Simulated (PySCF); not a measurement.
## Basis-set dependence of population analyses: `[CH3][Ge]([F])([F])[GeH3]`

CH6F2Ge2.
Bonds: C1–Ge2, Ge2–F3, Ge2–F4, Ge2–Ge5. Hydrogens: H6, H7, H8 on C1; H9, H10, H11 on Ge5.

PBE0 throughout (PySCF), one geometry, spherical d and f functions. Isolated species at its PBE0-D3(BJ)/def2-SVP geometry, gas phase. The calculation is non-relativistic, for germanium too. Atoms taken as equivalent share a column and are averaged.

Mulliken charges (e):

```csv
basis,functions,C1,Ge2,F3/F4,Ge5,H6/H7/H8,H9/H10/H11
STO-3G,57,-0.390,+0.629,-0.231,+0.178,+0.080,-0.065
pcSseg-0,89,-1.193,+1.366,-0.492,-0.101,+0.282,+0.022
6-31G,93,-0.808,+1.079,-0.448,+0.078,+0.222,-0.039
6-31G*,118,-0.673,+0.859,-0.403,-0.189,+0.218,+0.052
cc-pVDZ,126,-0.314,+0.830,-0.372,+0.014,+0.087,-0.015
def2-SVP,136,-0.338,+0.874,-0.399,+0.078,+0.094,-0.033
aug-cc-pVDZ,195,+0.390,+1.750,-0.601,-0.839,-0.245,+0.212
def2-TZVP,225,-0.500,+0.815,-0.383,-0.125,+0.158,+0.034
cc-pVTZ,260,-0.396,+0.818,-0.369,+0.102,+0.115,-0.043
pcSseg-2,318,-0.142,+0.817,-0.441,+0.177,+0.058,-0.048
```

IAO charges (e):

| basis | functions | C1 | Ge2 | F3/F4 | Ge5 | H6/H7/H8 | H9/H10/H11 |
| --- | --- | --- | --- | --- | --- | --- | --- |
| STO-3G | 57 | -0.663 | +0.961 | -0.355 | +0.352 | +0.138 | -0.118 |
| pcSseg-0 | 89 | -0.725 | +1.167 | -0.480 | +0.040 | +0.178 | -0.019 |
| 6-31G | 93 | -0.724 | +1.189 | -0.509 | +0.121 | +0.181 | -0.037 |
| 6-31G* | 118 | -0.698 | +1.231 | -0.518 | +0.133 | +0.170 | -0.046 |
| cc-pVDZ | 126 | -0.701 | +1.227 | -0.515 | +0.160 | +0.169 | -0.054 |
| def2-SVP | 136 | -0.692 | +1.230 | -0.517 | +0.168 | +0.166 | -0.057 |
| aug-cc-pVDZ | 195 | -0.713 | +1.249 | -0.532 | +0.165 | +0.174 | -0.053 |
| def2-TZVP | 225 | -0.722 | +1.265 | -0.533 | +0.170 | +0.175 | -0.057 |
| cc-pVTZ | 260 | -0.724 | +1.264 | -0.532 | +0.168 | +0.175 | -0.056 |
| pcSseg-2 | 318 | -0.723 | +1.266 | -0.535 | +0.168 | +0.175 | -0.056 |

Hirshfeld charges (e):

| basis | functions | C1 | Ge2 | F3/F4 | Ge5 | H6/H7/H8 | H9/H10/H11 |
| --- | --- | --- | --- | --- | --- | --- | --- |
| STO-3G | 57 | -0.120 | +0.419 | -0.175 | +0.171 | +0.017 | -0.057 |
| pcSseg-0 | 89 | -0.186 | +0.528 | -0.268 | +0.222 | +0.049 | -0.058 |
| 6-31G | 93 | -0.179 | +0.469 | -0.266 | +0.219 | +0.058 | -0.051 |
| 6-31G* | 118 | -0.171 | +0.428 | -0.243 | +0.188 | +0.058 | -0.044 |
| cc-pVDZ | 126 | -0.187 | +0.457 | -0.245 | +0.219 | +0.055 | -0.055 |
| def2-SVP | 136 | -0.190 | +0.463 | -0.247 | +0.221 | +0.056 | -0.055 |
| aug-cc-pVDZ | 195 | -0.203 | +0.489 | -0.260 | +0.224 | +0.057 | -0.054 |
| def2-TZVP | 225 | -0.197 | +0.480 | -0.255 | +0.222 | +0.056 | -0.054 |
| cc-pVTZ | 260 | -0.200 | +0.473 | -0.251 | +0.222 | +0.057 | -0.055 |
| pcSseg-2 | 318 | -0.204 | +0.486 | -0.257 | +0.222 | +0.058 | -0.054 |

Some averages cover members that differ in this geometry, most widely: H6/H7/H8, Mulliken in 6-31G +0.213 to +0.239 e.

Task: Which scheme is steadiest as the basis changes?

Result: Largest range over the bases for any column: Hirshfeld 0.11 e, IAO 0.31 e, Mulliken 1.58 e. Hirshfeld charges move least and Mulliken charges most, counted in e. Without the minimal STO-3G basis the ranges are Hirshfeld 0.10, IAO 0.13, Mulliken 1.58 e.

Task: How much do the charges still move between the two largest bases, cc-pVTZ and pcSseg-2?

Result: At most, over all atoms: Mulliken 0.254 e, IAO 0.003 e, Hirshfeld 0.012 e.

Task: What do the same runs give for the total energy, the frontier levels and the dipole moment?

Result: 
```
      basis  energy (Eh)  HOMO (eV)  LUMO (eV)  μ (D)
     STO-3G   -4343.5717      -4.22       5.29   1.33
   pcSseg-0   -4389.4044      -8.60      -0.02   3.14
      6-31G   -4393.9787      -8.47       0.03   3.83
     6-31G*   -4394.1549      -8.22       0.26   3.16
    cc-pVDZ   -4394.6756      -8.27       0.13   3.17
   def2-SVP   -4394.0247      -8.33       0.09   3.15
aug-cc-pVDZ   -4394.7065      -8.42      -0.61   3.32
  def2-TZVP   -4394.8464      -8.38      -0.06   3.20
    cc-pVTZ   -4394.9099      -8.36      -0.07   3.18
   pcSseg-2   -4394.9265      -8.42      -0.25   3.31
```

The dipole is fixed by the density alone, so its range of 2.50 D shows that the density itself changes with the basis, not only its division among atoms.

Run times: 10 timed runs behind this (inputs of 11 atoms) needed 5 to 70 s of wall time each (median 17 s), on one thread of Arm Neoverse V2. Of these: PBE0/STO-3G NMR shielding, 5 s; PBE0/6-31G NMR shielding, 11 s; PBE0/cc-pVDZ NMR shielding, 17 s; PBE0/def2-SVP NMR shielding, 17 s; PBE0/def2-TZVP NMR shielding, 45 s; PBE0/pcSseg-2 NMR shielding, 70 s. This isn't a like-for-like benchmark. The hosts were shared, so the times are rough.
